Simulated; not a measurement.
Polarisability of the astatine ion At3+, [Hg] 6p2, at imaginary frequency. All-electron calculation, scalar-relativistic Kohn-Sham, LDA (Slater exchange, VWN5 correlation), spin-polarised, spherical densities, finite nucleus; open shells are filled with parallel spins first (spin-orbit coupling, left out, can overturn this in heavy ions); Fermi nuclear charge, rms radius 5.5391 fm. Program: a radial shooting solver on a logarithmic mesh with Libxc functionals. Response by self-consistent Sternheimer equations with the Hartree and adiabatic LDA kernel, the relativistic mass of each level held fixed and spin-orbit coupling left out.

| w (hartree) | alpha1(iw) (bohr^3) |
|---|---|
| 0.00266 | 11.05 |
| 0.0143 | 11.04 |
| 0.0360 | 11.02 |
| 0.0697 | 10.94 |
| 0.118 | 10.74 |
| 0.186 | 10.33 |
| 0.280 | 9.562 |
| 0.413 | 8.340 |
| 0.605 | 6.706 |
| 0.892 | 4.925 |
| 1.35 | 3.321 |
| 2.12 | 2.038 |
| 3.59 | 1.064 |
| 6.94 | 0.4122 |
| 17.5 | 0.09966 |

Static values: alpha1 = 11.05 bohr^3 (1.637 angstrom^3; uncoupled 18.36). C6 = 76.67, triple-dipole C9 = 585.3 atomic units. One-pole (London) frequency 4 C6 / (3 alpha1^2) = 0.838 hartree, against 1.224 for minus the highest occupied eigenvalue.

The calculation behind this needed 1.6 s of wall time on one thread (processor not recorded).
